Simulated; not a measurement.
All-electron atom: Kr2+ in [Ar] 3d10 4s2 4p3 4f1 (not the ground configuration).

All-electron calculation, Dirac Kohn-Sham, PBEsol, spin-unpolarised, spherical densities, finite nucleus; open shells fill j = l - 1/2 first; Fermi nuclear charge, rms radius 4.1884 fm. Program: a radial shooting solver on a logarithmic mesh with Libxc functionals.

Energy parts (eV):
| part | energy |
|---|---|
| total | -75815.891 |
| kinetic | 77854.500 |
| electron-nucleus | -182127.631 |
| Hartree | 31005.345 |
| exchange-correlation | -2548.104 |

Orbitals (lengths in bohr, moments of r in powers of bohr; <r^-3> diverges for s and p1/2):
\begin{tabular}{lrrrr}
orbital & occ. & eigenvalue (eV) & <r^-3> & small-component weight \\ \hline
1s1/2 & 2 & -14178.38 & - & 1.71e-02 \\
2s1/2 & 2 & -1897.292 & - & 3.39e-03 \\
2p1/2 & 2 & -1718.439 & - & 3.39e-03 \\
2p3/2 & 4 & -1664.659 & 1427 & 3.30e-03 \\
3s1/2 & 2 & -298.0425 & - & 8.30e-04 \\
3p1/2 & 2 & -234.8738 & - & 7.79e-04 \\
3p3/2 & 4 & -226.9435 & 212.4 & 7.57e-04 \\
3d3/2 & 4 & -116.7031 & 27.73 & 6.39e-04 \\
3d5/2 & 6 & -115.3936 & 26.77 & 6.32e-04 \\
4s1/2 & 2 & -53.4172 & - & 1.53e-04 \\
4p1/2 & 2 & -38.3034 & - & 1.22e-04 \\
4p3/2 & 1 & -37.4120 & 24.04 & 1.19e-04 \\
4d3/2 & 0 & -16.9041 & 1.728 & 6.23e-05 \\
4d5/2 & 0 & -16.8244 & 1.676 & 6.18e-05 \\
5s1/2 & 0 & -15.6865 & - & 3.53e-05 \\
5p1/2 & 0 & -12.1618 & - & 2.60e-05 \\
5p3/2 & 0 & -12.0124 & 4.036 & 2.54e-05 \\
4f5/2 & 1 & -6.2919 & 0.01810 & 9.73e-06 \\
4f7/2 & 0 & -6.2917 & 0.01809 & 9.72e-06 \\
\end{tabular}

The highest occupied level is 4f5/2 at -6.292 eV. The configuration is held as typed, so some empty levels lie below it. The electron density at the nucleus is 4.934e+04 e/bohr^3.

Time and hardware: the calculation behind this took 0.13 s on one thread of Arm Neoverse V2. The host was shared with other jobs.
